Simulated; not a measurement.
`C=C(Cl)[SiH2]C` → `C[Si@H]1C[C@H]1Cl`  (isomerisation)

Gas-phase electronic energies from the program, PBE0-D4/def2-TZVP geometries. CBS: MP2 limit from def2 TZ/QZ plus the TZ coupled-cluster correction, frozen cores. Functionals use def2-TZVPP. B3LYP here is the variant with VWN-RPA as its local correlation; programs differ in this. Each species was taken in one conformer, which may not be the lowest.

(1) Is it downhill or uphill in electronic energy at CCSD(T)/CBS, and by how much? (Estimate.)

(2) What do these levels give: PBE-D4, PBE0-D4, B3LYP-D4, B2PLYP, PBE, PBE0, HF/def2-TZVPP, MP2/def2-TZVPP, HF/def2-QZVPP, SCS-MP2/def2-QZVPP, HF/CBS(def2), MP2/CBS(def2)? (Best estimate.)

Largest T1 diagnostic among the species: 0.011.

## Answers

(1) Computed: Uphill: ΔE = +49.0 kJ/mol.

(2) The calculation gave: PBE-D4 36.3, PBE0-D4 32.7, B3LYP-D4 56.2, B2PLYP 52.9, PBE 36.0, PBE0 32.3, HF/def2-TZVPP 73.1, MP2/def2-TZVPP 42.7, HF/def2-QZVPP 72.8, SCS-MP2/def2-QZVPP 50.9, HF/CBS(def2) 72.7, MP2/CBS(def2) 40.4 kJ/mol.

From PBE to PBE0 (25 % exact exchange), in def2-TZVPP and without D4, ΔE moves by −3.6 kJ/mol. In def2-TZVPP, CCSD(T) changes the Hartree–Fock value by −21.9 kJ/mol (the triples alone add −0.2 kJ/mol) and MP2 changes it by −30.4 kJ/mol.

Wall times of runs on species here (12 atoms): PBE-D4/def2-TZVPP single point (2 runs), 3 to 3.6 s each; CCSD(T)/def2-TZVPP single point (2 runs), 3.3 to 3.4 min each. They ran on 4 threads of Arm Neoverse V1 or Arm Neoverse V2. The hosts were shared, so the times are rough. The program was a development build.
